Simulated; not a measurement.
Neutral hassium inside a hard spherical wall (all orbitals vanish at R), configuration held at [Rn] 5f14 6d6 7s2 and not refilled when levels cross. Method: scalar-relativistic Kohn-Sham, PBE, spin-polarised, spherical densities, point nucleus; open shells are filled with parallel spins first (spin-orbit coupling, left out, can overturn this in heavy ions); computed with a radial shooting solver on a logarithmic mesh with Libxc functionals. Eigenvalues in eV for spin up, with the zero of energy where the potential of the charges vanishes at infinity; a dash marks a level that is unbound or too diffuse for the functional's potential to be trusted. A positive occupied level is held by the wall or, in an anion where self-interaction has pushed it up, behind a barrier. The pressure on the wall is -dE/dV.

\begin{tabular}{lrrrrrrrrr}
R (bohr) & E (hartree) & kinetic (hartree) & e(6p) & e(5f) & e(7s) & e(6d) & e(7p, empty) & e(7d, empty) & pressure (GPa) \\ \hline
free & -42625.0433 & 55473.886 & -47.672 & -42.840 & -8.431 & -5.943 & -1.299 & - & 0 \\
20 & -42625.0433 & 55473.886 & -47.672 & -42.840 & -8.431 & -5.943 & -1.299 & - & < 0.0001 \\
12 & -42625.0433 & 55473.886 & -47.671 & -42.839 & -8.430 & -5.942 & -1.268 & 2.003 & 0.000218 \\
4 & -42624.4816 & 55476.988 & -40.760 & -35.326 & -0.976 & 0.576 & 13.260 & 34.581 & 125 \\
3.5 & -42623.8159 & 55480.070 & -36.588 & -30.535 & 5.385 & 5.151 & 23.917 & 51.781 & 378 \\
3 & -42622.1876 & 55487.246 & -29.580 & -22.342 & 18.700 & 13.757 & 44.947 & 82.403 & 1320 \\
2 & -42602.4710 & 55567.712 & 17.562 & 26.186 & 134.30 & 78.408 & 201.28 & 277.31 & 32300 \\
\end{tabular}

Run times: 7 timed runs behind this took 0.49 to 0.58 s of wall time each (median 0.5 s), on one thread (processor not recorded).
